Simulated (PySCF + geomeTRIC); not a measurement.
Species: C₃H₈Si, SMILES `[SiH3]C1CC1` (charge 0, multiplicity 1).

Task: Give a relaxed geometry from PBE0-D3(BJ)/def2-TZVP (PySCF + geomeTRIC).

Result: the end point of this relaxation (outside a Z-matrix the atoms follow the SMILES, hydrogens last).
Cartesian coordinates (Å) in one orientation:
```xyz
12

Si     1.645     0.222    -0.134
C     -0.113    -0.164    -0.573
C     -1.235     0.605     0.079
C     -1.013    -0.822     0.444
H      2.174     1.356    -0.940
H      2.534    -0.953    -0.349
H      1.692     0.598     1.307
H     -0.294    -0.456    -1.603
H     -0.979     1.364     0.809
H     -2.096     0.848    -0.532
H     -1.720    -1.558     0.084
H     -0.604    -1.039     1.424
```
